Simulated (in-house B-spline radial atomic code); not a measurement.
Response and correlation along the 4-electron series, closed shell [He] 2s2; the second-order energy is extrapolated in partial waves. Computed with a B-spline radial code for spherical atoms: relativistic RPA and second-order many-body perturbation theory on Dirac-Hartree-Fock.

```
  ion   Z  dipole polarisability (bohr³)  quadrupole polarisability (bohr⁵)  ratio of RPA to uncoupled dipole  second order correlation energy (Eh)  C6 of two such ions (Eh bohr⁶)
Re71+  75                     0.00021817                           1.16e-07                            1.5089                              -0.29513                      5.6828e-07
Os72+  76                     0.00020498                         1.0506e-07                            1.5138                              -0.29567                      5.1129e-07
Ir73+  77                     0.00019263                          9.521e-08                            1.5185                              -0.29622                      4.6032e-07
Pt74+  78                     0.00018113                         8.6344e-08                            1.5233                              -0.29681                      4.1473e-07
Au75+  79                     0.00017037                         7.8353e-08                            1.5279                              -0.29741                      3.7389e-07
Hg76+  80                     0.00016033                         7.1145e-08                            1.5327                              -0.29805                      3.3728e-07
Tl77+  81                     0.00015092                         6.4635e-08                            1.5373                              -0.29871                      3.0443e-07
Pb78+  82                              ?                                  ?                                 ?                                     ?                               ?
Bi79+  83                              ?                                  ?                                 ?                                     ?                               ?
Po80+  84                     0.00012621                         4.8618e-08                            1.5514                              -0.30093                      2.2459e-07
At81+  85                     0.00011894                         4.4253e-08                            1.5558                              -0.30169                      2.0311e-07
Rn82+  86                     0.00011232                         4.0303e-08                            1.5616                              -0.30264                      1.8384e-07
Fr83+  87                              ?                                  ?                                 ?                                     ?                               ?
Ra84+  88                         0.0001                         3.3458e-08                            1.5713                              -0.30446                      1.5069e-07
Ac85+  89                     9.4328e-05                         3.0497e-08                            1.5756                              -0.30539                      1.3648e-07
```

Fill in the row of Pb78+.

dipole polarisability (bohr³): 0.00014213; quadrupole polarisability (bohr⁵): 5.8753e-08; ratio of RPA to uncoupled dipole: 1.5419; second order correlation energy (Eh): -0.29941; C6 of two such ions (Eh bohr⁶): 2.7494e-07.

Fill in the row of Bi79+.

dipole polarisability (bohr³): 0.0001339; quadrupole polarisability (bohr⁵): 5.3433e-08; ratio of RPA to uncoupled dipole: 1.5466; second order correlation energy (Eh): -0.30014; C6 of two such ions (Eh bohr⁶): 2.4843e-07.

Fill in the row of Fr83+.

dipole polarisability (bohr³): 0.00010595; quadrupole polarisability (bohr⁵): 3.6715e-08; ratio of RPA to uncoupled dipole: 1.5663; second order correlation energy (Eh): -0.30352; C6 of two such ions (Eh bohr⁶): 1.6641e-07.

How fast does the dipole polarisability fall along the series?

From 0.0002182 to 9.433e-05 bohr³; a fit of its logarithm against log Z from Z = 75 to 89 has slope -4.90.

Timing: 15 timed runs behind this took 0.2 to 0.4 s of wall time each (median 0.2 s), on one thread (processor not recorded).
